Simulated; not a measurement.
Input file:

```yaml
crystal:
  periodic: [false, false, false]
  atoms:
    - { symbol: F, position_ang: [0.7835, -2.0446, 0.1217] }
    - { symbol: C, position_ang: [0.7478, -0.6197, 0.0748] }
    - { symbol: Cl, position_ang: [2.3578, 0.035, -0.1905] }
    - { symbol: B, position_ang: [-0.2384, -0.0135, -0.9518] }
    - { symbol: C, position_ang: [-0.8675, 0.4835, 0.4371] }
    - { symbol: O, position_ang: [0.1537, -0.0623, 1.211] }
    - { symbol: H, position_ang: [-0.1748, 0.5013, -1.9973] }
    - { symbol: H, position_ang: [-0.13897, -0.0242, 2.15598] }
    - { symbol: H, position_ang: [-0.8586, 1.6163, 0.575] }
magnetization:
  spin_polarized: true
basis:
  gaussian: { orbitals: def2-SVP }
hamiltonian:
  xc: hf
relax:
  f_tol: 0.02
  max_steps: 50
```

Run as:

```bash
$ dft run input.yaml --threads 2 --pin off --max-ram 3072MiB --backend cpu --events-out ev --progress --plain --runs-dir out
```

Hardware: 2 threads of Intel(R) Xeon(R) Platinum 8375C CPU @ 2.90GHz (Ice Lake), with other jobs on the host.

Problem. Roughly how long does this run take, and how much memory?

Solution. 70 s, with a peak of 0.33 GiB, for 27 ionic steps.
